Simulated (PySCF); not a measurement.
C3H12GaN, charge +1, doublet, at a GFN2-xTB geometry (such geometries of metal compounds can be far from the true shape) (a state made from the parent by changing its charge; the spin is typed, not shown lowest).

Here is a job for PySCF.
```python
from pyscf import gto, scf, dft

mol = gto.M(
    atom='''
Ga   -0.127611    0.067919    0.105565
C     0.098464    2.117438   -0.157727
H     1.106638    2.402004    0.145501
H    -0.634998    2.628543    0.466040
H    -0.074192    2.358432   -1.207216
C     0.470570   -0.728865    1.936913
H     1.451088   -0.324147    2.188517
H     0.505173   -1.815054    1.849983
H    -0.260124   -0.436259    2.690658
C    -1.806633   -0.825940   -0.747163
H    -2.683705   -0.514177   -0.180395
H    -1.690835   -1.908639   -0.693017
H    -1.890896   -0.491964   -1.781543
N     1.471704   -0.698249   -1.224705
H     1.510995   -1.719468   -1.236399
H     2.398051   -0.373254   -0.940286
H     1.342403   -0.399556   -2.193576
''',
    basis='6-31g**',
    charge=1,
    spin=1,
    verbose=4,
)

mf = dft.UKS(mol)
mf.xc = 'b3lyp'
mf = mf.density_fit(auxbasis='def2-universal-jkfit')
mf.kernel()
```

Problem. What HOMO energy does DF-B3LYP/6-31G** in PySCF give?

Solution. -11.03 eV

Problem. Estimate the number of basis functions that DF-B3LYP/6-31G** returns for this input.

Solution. 148

Problem. Estimate the Mulliken (on the basis functions themselves) charges in atom order that DF-B3LYP/6-31G** returns for this input.

Solution. Ga1 0.32, C2 -0.43, H3 0.14, H4 0.15, H5 0.14, C6 -0.38, H7 0.19, H8 0.18, H9 0.20, C10 -0.38, H11 0.20, H12 0.18, H13 0.19, N14 -0.68, H15 0.32, H16 0.33, H17 0.33

Problem. What is the computed <S^2> (DF-B3LYP/6-31G**)?

Solution. 0.762

These values belong to the state on which the SCF converged, which isn't shown to be the lowest.
